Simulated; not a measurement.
A set of 12 reactions (redistribution), with CCSD(T)/CBS values in kJ/mol:

| reaction | ΔE |
| --- | --- |
| `N[SiH2]O[Si](N)(Cl)Cl` + `N[SiH](F)[SiH2][SiH3]` → `N[SiH](F)[Si](N)(Cl)Cl` + `N[SiH2]O[SiH2][SiH3]` | 40.7 |
| `C[SiH](C)[SiH2]Cl` + `FC(F)(F)[SeH]` → `C[SiH](F)[SiH2]Cl` + `CC(F)(F)[SeH]` | -153.7 |
| `C[B](F)[SnH3]` + `CO[SiH2][AlH2]` → `C[B](F)[AlH2]` + `CO[SiH2][SnH3]` | 3.5 |
| `[NH2][Sn]([NH2])([NH2])[NH2]` + `CO[Si](O)([SiH3])Cl` → `[NH2][Sn]([NH2])([NH2])[Cl]` + `CO[Si](N)(O)[SiH3]` | -52.1 |
| `CBI` + `F[CH2][SnH2][SiH3]` → `FCBI` + `[CH3][SnH2][SiH3]` | -9.2 |
| `[OH][AlH2]` + `BBCOC` → `CO[CH2][AlH][OH]` + `BB` | 20.2 |
| `[F][GeH]([F])[Cl]` + `C[S][Na]` → `C[S][GeH]([F])[F]` + `[Na][Cl]` | -85.2 |
| `C[O][Ge][SH]` + `O[SiH2]S[SiH3]` → `[OH][Ge][SH]` + `CO[SiH2]S[SiH3]` | -5.8 |
| `C=COBC` + `CBCC` → `BOC=C` + `CCBCC` | 51.5 |
| `CBI` + `BB[SiH2]C` → `BB(C)I` + `B[SiH2]C` | 10.5 |
| `[SiH3]C(Cl)Cl` + `CNBCBr` → `C[SiH2]C(Cl)Cl` + `NBCBr` | -91.0 |
| `BO[Si](C)(O)O` + `[SiH3]CBS` → `C[Si](O)(O)[SiH3]` + `BOCBS` | 235.0 |

Calculated with an electronic-structure code (gas phase, PBE0-D4/def2-TZVP geometries, no zero-point term in ΔE). CCSD(T)/CBS adds triple-zeta CCSD(T) − MP2 to the extrapolated MP2 energy (def2 sets, frozen cores). This one scheme is used for every species. Functionals use def2-TZVPP. B3LYP here is the variant with VWN-RPA as its local correlation; programs differ in this. def2 core potentials past Kr. For Br, Ge, I, Na, Se, Sn outer-core shells are correlated without core-valence functions, which leaves a few kJ/mol of doubt a bond. Scalar relativity is left out up to krypton. One conformer a species, not always the lowest. Close contacts that the SMILES don't draw, and that count in the energies: I···B 2.66 Å in `BB(C)I`.

Q: Give the mean, mean absolute and largest difference (level minus CCSD(T)/CBS, kJ/mol) for: B3LYP-D4, ωB97X-V, B2PLYP, PBE, r2SCAN, PBE0, HF/def2-TZVPP, MP2/def2-TZVPP, SCS-MP2/def2-TZVPP, CCSD/def2-TZVPP, HF/def2-QZVPP, MP2/def2-QZVPP, SCS-MP2/def2-QZVPP, MP2/CBS(def2). (An estimate is asked.)

A: The calculation gave: 
```tsv
level	mean	mean absolute	largest
B3LYP-D4	-0.3	4.3	-11.5
ωB97X-V	0.4	3.4	12.3
B2PLYP	0.9	2.4	5.1
PBE	0.5	7.2	-33.5
r2SCAN	1.1	4.0	14.3
PBE0	0.8	4.9	-18.7
HF/def2-TZVPP	1.5	6.1	13.5
MP2/def2-TZVPP	1.9	2.8	12.8
SCS-MP2/def2-TZVPP	1.5	2.5	7.4
CCSD/def2-TZVPP	1.8	2.4	4.8
HF/def2-QZVPP	1.4	6.6	14.3
MP2/def2-QZVPP	0.8	2.6	14.4
SCS-MP2/def2-QZVPP	0.5	2.5	9.1
MP2/CBS(def2)	0.1	3.1	14.5
```

The largest T1 diagnostic in the set is 0.015, for `C[O][Ge][SH]` (customary mark 0.02).

CCSD(T)/CBS is a level of theory with its own doubt, and the functionals carry their triple-zeta basis error, so these figures describe this set and don't rank the functionals.

Wall times of runs on species here (2 to 16 atoms): PBE0-D4/def2-TZVPP single point (47 runs), 0.4 to 14 s each on 2 to 8 threads, plus one NVIDIA H100 GPU for 9 of the runs; wB97X-V/def2-TZVPP single point (47 runs), 1.6 to 19 s each on 2 to 8 threads, plus one NVIDIA H100 GPU for 9 of the runs; PBE0-D4/def2-TZVP relaxation (47 runs), 1.8 s to 7 min each on 2 to 8 threads, plus one NVIDIA H100 GPU for 9 of the runs; PBE0-D4/def2-TZVP vibrational analysis (29 runs), 4.3 s to 6.5 min each on 2 to 8 threads, plus one NVIDIA H100 GPU for one of the runs. They ran on various AMD EPYC, Arm Neoverse and Intel Xeon processors (where recorded). Some hosts and some GPUs were shared with other jobs. The program was a development build.
